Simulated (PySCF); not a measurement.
# Stationary points of [ThH5]-

Method: PySCF, PBE0, basis Th Stuttgart RSC 1997 with ECP60, H def2-TZVP (scalar-relativistic core potentials, no spin–orbit coupling, density fitting).

Relaxations began from a few typed shapes. The search is not exhaustive: other isomers or separated fragments can lie lower, and high-lying points may rest on an excited occupation.

```
   spin  group                                 bonds                                                     angles  imaginary modes (cm⁻¹)  ΔE (kJ/mol)  ΔE with ZPE (kJ/mol)
singlet    C4v       Th–H 2.137 Å (×4), Th–H 2.172 Å  H–Th–H 80.5° (×4), H–Th–H 114.0° (×4), H–Th–H 132.0° (×2)                    none          0.0                   0.0
singlet    D3h  Th–H 2.134 Å (×3), Th–H 2.218 Å (×2)       H–Th–H 90.0° (×6), H–Th–H 120.0° (×3), H–Th–H 180.0°                 2 found         17.1                     –
```

The lowest minimum found is the singlet C4v: Th–H 2.137 Å (×4), Th–H 2.172 Å; H–Th–H 80.5° (×4), H–Th–H 114.0° (×4), H–Th–H 132.0° (×2).

Formally Th is in oxidation state +4, with 0 electrons left for the f, d and s shells; the Mulliken f population is 0.38.

For the lowest minimum: the lowest empty level of this anion is unbound, so it and the gap depend on the basis. The basis has no diffuse functions, which an anion would want. No spin–orbit coupling is included, which matters more the heavier the element.

Timing: of two timed runs behind this (inputs of 6 atoms), the shorter needed 27 s of wall time and the longer 80 s, on 4 threads (processor not recorded).
